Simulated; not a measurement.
P I, configuration [Ne] 3s2 3p3. All-electron calculation, Dirac Kohn-Sham, LDA (Slater exchange, Perdew-Wang correlation), spin-unpolarised, spherical densities, finite nucleus; open shells are shared between the two j in proportion to 2j + 1; Fermi nuclear charge, rms radius 3.1889 fm. Program: a radial shooting solver on a logarithmic mesh with Libxc functionals.

Normalised radial functions P(r) = r R(r) (large component), r in bohr:

| r | 2s1/2 |
|---|---|
| 0.004469 | 0.1296 |
| 0.005913 | 0.1674 |
| 0.007886 | 0.2162 |
| 0.01052 | 0.2764 |
| 0.01403 | 0.3484 |
| 0.01856 | 0.4283 |
| 0.02476 | 0.5159 |
| 0.03302 | 0.5987 |
| 0.04404 | 0.6580 |
| 0.05827 | 0.6665 |
| 0.07772 | 0.5886 |
| 0.1037 | 0.3857 |
| 0.1383 | 0.0372 |
| 0.1829 | -0.4197 |
| 0.244 | -0.9235 |
| 0.3254 | -1.3128 |
| 0.434 | -1.4376 |
| 0.5743 | -1.2549 |
| 0.7659 | -0.8530 |
| 1.022 | -0.4332 |
| 1.363 | -0.1542 |
| 1.803 | -0.0367 |
| 2.404 | -0.0048 |
| 3.207 | -0.0003 |
| 4.277 | 0.0000 |
| 5.659 | 0.0000 |
| 7.548 | 0.0000 |
| 10.07 | 0.0000 |
| 13.43 | 0.0000 |
| 17.77 | 0.0000 |
| 23.7 | 0.0000 |

2s1/2: eigenvalue -173.13 eV, 1 radial node at r = 0.142 bohr, <r> = 0.522 bohr, 90 % of the charge inside 0.821 bohr.

The calculation behind this took 0.08 s of wall time on one thread (processor not recorded).
